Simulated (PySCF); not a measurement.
**Finite-field polarisability of S²⁺ (sulfur, charge +2)**

[Ne] 3s2 3p2, high-spin 3P determinant. All numbers are calculated (PySCF 2.14, no relativity, point nucleus, in aug-cc-pV(Q+d)Z (7s6p5d3f2g, 89 functions)). Frozen: [Ne]. Energy changes in a uniform field (μhartree):

```json
{"axis": "x", "F (au)": "0.0051", "HF": "-100.963", "MP2": "-96.939", "CCSD": "-96.656", "CCSD(T)": "-96.597"}
{"axis": "x", "F (au)": "0.0102", "HF": "-403.869", "MP2": "-387.787", "CCSD": "-386.650", "CCSD(T)": "-386.413"}
{"axis": "y", "F (au)": "0.0052", "HF": "-99.738", "MP2": "-96.916", "CCSD": "-95.975", "CCSD(T)": "-95.879"}
{"axis": "y", "F (au)": "0.0104", "HF": "-399.004", "MP2": "-387.720", "CCSD": "-383.952", "CCSD(T)": "-383.568"}
```

By symmetry the remaining axis equals y.

Derive α along x at CCSD(T) from the two fields.

With ΔE = −αF²/2 − γF⁴/24, α = −(16 ΔE(F) − ΔE(2F))/(6F²) = 7.428 bohr³.

And the mean polarisability at each level?

The components xx, yy, zz at CCSD(T) are 7.428, 7.091, 7.091, the third axis being equal by symmetry to one of the two computed. Means: HF 7.506, MP2 7.263, CCSD 7.210, CCSD(T) 7.203 bohr³.
